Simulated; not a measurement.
Results of a calculation; reference values are marked as such.
The samarium ion Sm4+, configuration [Xe] 4f2 6p2 (not the ground configuration). Code: a radial shooting solver on a logarithmic mesh with Libxc functionals. Model: non-relativistic Kohn-Sham, LDA (Slater exchange, Perdew-Zunger correlation), spin-polarised, spherical densities, point nucleus; open shells are filled with parallel spins first (spin-orbit coupling, left out, can overturn this in heavy ions); relativity is left out, which matters for an element this heavy.

Unscreened Slater integrals over Kohn-Sham orbitals (hartree). They are taken over the spin-up orbitals. Empty in this configuration: 5d.

integral      value
F0(6p,6p)   0.29123
F2(6p,6p)   0.16107
F0(6p,5p)   0.35682
F2(6p,5p)   0.11172
G0(6p,5p)  0.021455
G2(6p,5p)  0.030149
F0(6p,4f)   0.38338
F2(6p,4f)  0.062360
G2(6p,4f)  0.015822
G4(6p,4f)  0.015033
F0(6p,5s)   0.36084
G1(6p,5s)  0.031991
F0(6p,5d)   0.34503
F2(6p,5d)   0.13092
G1(6p,5d)  0.046574
G3(6p,5d)  0.043865
F0(5p,5p)   0.61962
F2(5p,5p)   0.33645
F0(5p,4f)   0.75156
F2(5p,4f)   0.25213
G2(5p,4f)   0.10302
G4(5p,4f)  0.086605
F0(5p,5s)   0.64251
G1(5p,5s)   0.44428
F0(5p,5d)   0.55411
F2(5p,5d)   0.28791
G1(5p,5d)   0.35449
G3(5p,5d)   0.22277
F0(4f,4f)    1.2286
F2(4f,4f)   0.60764
F4(4f,4f)   0.38633
F6(4f,4f)   0.27944
F0(4f,5s)   0.79895
G3(4f,5s)   0.11324
F0(4f,5d)   0.63793
F2(4f,5d)   0.17864
F4(4f,5d)  0.089069
G1(4f,5d)  0.064848
G3(4f,5d)  0.061159
G5(4f,5d)  0.049088
F0(5s,5s)   0.66893
F0(5s,5d)   0.56910
G2(5s,5d)   0.25883
F0(5d,5d)   0.50815
F2(5d,5d)   0.27135
F4(5d,5d)   0.18383

Derived for the open shells (J is the average intra-shell exchange parameter used in DFT+U). 4f: F4/F2 = 0.636, F6/F2 = 0.460, J = (286 F2 + 195 F4 + 250 F6)/6435 = 0.04957 hartree. 6p: J = F2/5 = 0.03221 hartree.

Timing: the run behind this took 0.23 s of wall time on one thread (processor not recorded).
